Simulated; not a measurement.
```yaml
crystal:
  periodic: [true, true, true]
  atoms:
    - {symbol: F, position_ang: [0.046811, 0.038951, 1.354191]}
    - {symbol: C, position_ang: [0.050751, -0.108160, 0.041611]}
    - {symbol: F, position_ang: [-0.694104, -1.152834, -0.272027]}
    - {symbol: F, position_ang: [1.289425, -0.333024, -0.357952]}
    - {symbol: Br, position_ang: [-0.642984, 1.481368, -0.807222]}
basis:
  gaussian: {orbitals: x2c-TZVPPall}
magnetization: {spin_polarized: true, initial_magnetization: 0}
hamiltonian: {xc: {name: wB97X}}
output: {forces: true}
```

```sh
$ dft run in.yaml --threads 2 --pin off --events-out ev --progress --plain --max-ram 32768MiB --backend cpu
```

Output, abridged:

```
Error: YAML parse error: error: line 2 column 3: crystal: missing field `lattice` (a structure is typed as `lattice` and `atoms`, a molecule's as `atoms` in Å alone, or read from a run's directory, `checkpoint`)
 --> <input>:2:3
1 | crystal:
2 |   periodic: [true, true, true]
3 |   atoms:
4 |     - {symbol: F, position_ang: [0.046811, 0.038951, 1.354191]}
```

In this input the molecule is marked periodic without a cell. The program refused the input.
